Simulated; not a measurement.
Question: All-electron atom: neutral lawrencium in [Rn] 5f14 7s2 7p1. Calculated with a radial shooting solver on a logarithmic mesh with Libxc functionals: scalar-relativistic Kohn-Sham, TASK exchange with Perdew-Wang LDA correlation, spin-polarised, spherical densities, finite nucleus; open shells are filled with parallel spins first (spin-orbit coupling, left out, can overturn this in heavy ions); meta-GGA in the generalised Kohn-Sham scheme; Fermi nuclear charge, rms radius 5.95 fm (estimated from 0.836 A^(1/3) + 0.57 fm). Some entries of the table are withheld. Estimate them.

orbital  occ.  eigenvalue (hartree)  <r^2> (bohr^2)  <1/r> (bohr^-1)
1s up       1             -5656.960       0.0001869            153.0
1s down     1             -5656.960       0.0001869            153.0
2s up       1             -1108.824        0.002749            36.16
2s down     1             -1108.824        0.002749            36.16
2p up       3             -878.3035        0.002643            27.98
2p down     3             -878.3034        0.002643            27.98
3s up       1             -290.4879         0.01770            13.15
3s down     1             -290.4878         0.01770            13.15
3p up       3             -227.9558         0.02002            10.90
3p down     3             -227.9557         0.02002            10.90
3d up       5             -182.8510         0.01688            9.948
3d down     5             -182.8509         0.01688            9.948
4s up       1             -79.10608         0.07986            5.766
4s down     1             -79.10598         0.07986            5.766
4p up       3             -58.71705         0.09667            4.893
4p down     3             -58.71695         0.09667            4.893
4d up       5             -41.45811          0.1043            4.405
4d down     5             -41.45800          0.1043            4.405
4f up       7             -24.32231         0.09733            4.059
4f down     7             -24.32218         0.09733            4.059
5s up       1             -18.71442          0.3224            2.682
5s down     1             -18.71407          0.3224            2.682
5p up       3             -12.10081          0.4210            2.256
5p down     3             -12.10052          0.4210            2.256
5d up       5              -6.06732          0.5637            1.900
5d down     5              -6.06694          0.5637            1.900
6s up       1              -2.84880           1.548            1.140
6s down     1              -2.84769           1.551            1.139
6p down     3              -1.27914           2.524           0.8715
6p up       3              -1.27649           2.501           0.8745
5f up       7              -0.54997             (1)            1.356
5f down     7              -0.54921             (2)            1.356
7s up       1                   (3)           15.03           0.3444
7s down     1                   (4)           12.86           0.3749
7p up       1              -0.08171           26.82           0.2498

Answer: 
(1) 5f up <r^2> (bohr^2): 1.172
(2) 5f down <r^2> (bohr^2): 1.172
(3) 7s up eigenvalue (hartree): -0.25431
(4) 7s down eigenvalue (hartree): -0.23781

Timing: the run behind this needed 0.49 s of wall time on one thread (processor not recorded).
